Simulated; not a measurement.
Species: Ac IV. Configuration: [Rn].

Method: Dirac Kohn-Sham, BP86, spin-unpolarised, spherical densities, finite nucleus; Fermi nuclear charge, rms radius 5.6697 fm; computed with a radial shooting solver on a logarithmic mesh with Libxc functionals.

Energy parts (eV):
part                       energy
total                  -701369.51
kinetic                 843660.84
electron-nucleus      -1794412.45
Hartree                 261694.16
exchange-correlation    -12312.05

Orbitals (lengths in bohr, moments of r in powers of bohr; r(max) is where P^2 peaks):
| orbital | occ. | eigenvalue (eV) | r(max) | <r^2> | <r> | <1/r> |
|---|---|---|---|---|---|---|
| 1s1/2 | 2 | -106790.3 | 0.008617 | 0.0002874 | 0.01433 | 115.6 |
| 2s1/2 | 2 | -19712.90 | 0.05104 | 0.004257 | 0.05946 | 29.03 |
| 2p1/2 | 2 | -19005.04 | 0.03671 | 0.002950 | 0.04832 | 29.00 |
| 2p3/2 | 4 | -15754.50 | 0.04526 | 0.004119 | 0.05814 | 21.93 |
| 3s1/2 | 2 | -4931.479 | 0.1438 | 0.02752 | 0.1546 | 10.60 |
| 3p1/2 | 2 | -4606.266 | 0.1334 | 0.02479 | 0.1455 | 10.51 |
| 3p3/2 | 4 | -3864.115 | 0.1504 | 0.03097 | 0.1632 | 8.650 |
| 3d3/2 | 4 | -3336.554 | 0.1160 | 0.02334 | 0.1410 | 8.552 |
| 3d5/2 | 6 | -3183.434 | 0.1206 | 0.02500 | 0.1463 | 8.163 |
| 4s1/2 | 2 | -1241.512 | 0.3210 | 0.1288 | 0.3376 | 4.534 |
| 4p1/2 | 2 | -1095.831 | 0.3172 | 0.1290 | 0.3365 | 4.427 |
| 4p3/2 | 4 | -905.7361 | 0.3507 | 0.1575 | 0.3723 | 3.785 |
| 4d3/2 | 4 | -670.2207 | 0.3393 | 0.1587 | 0.3710 | 3.600 |
| 4d5/2 | 6 | -634.9758 | 0.3491 | 0.1680 | 0.3819 | 3.464 |
| 4f5/2 | 6 | -326.4536 | 0.2999 | 0.1665 | 0.3761 | 3.180 |
| 4f7/2 | 8 | -317.5763 | 0.3043 | 0.1714 | 0.3816 | 3.129 |
| 5s1/2 | 2 | -283.2902 | 0.6752 | 0.5715 | 0.7149 | 1.981 |
| 5p1/2 | 2 | -228.3504 | 0.6976 | 0.6281 | 0.7477 | 1.869 |
| 5p3/2 | 4 | -185.6752 | 0.7697 | 0.7693 | 0.8278 | 1.634 |
| 5d3/2 | 4 | -105.3074 | 0.8437 | 1.014 | 0.9443 | 1.403 |
| 5d5/2 | 6 | -99.1247 | 0.8682 | 1.078 | 0.9738 | 1.354 |
| 6s1/2 | 2 | -61.9482 | 1.463 | 2.825 | 1.592 | 0.8302 |
| 6p1/2 | 2 | -46.4946 | 1.605 | 3.533 | 1.777 | 0.7354 |
| 6p3/2 | 4 | -39.4454 | 1.792 | 4.389 | 1.982 | 0.6474 |

The highest occupied level is 6p3/2 at -39.445 eV. The electron density at the nucleus is 4.848e+06 e/bohr^3. The density falls to 0.001 e/bohr^3 at r = 3.69 bohr.

The run behind this needed 0.15 s on one thread (processor not recorded).
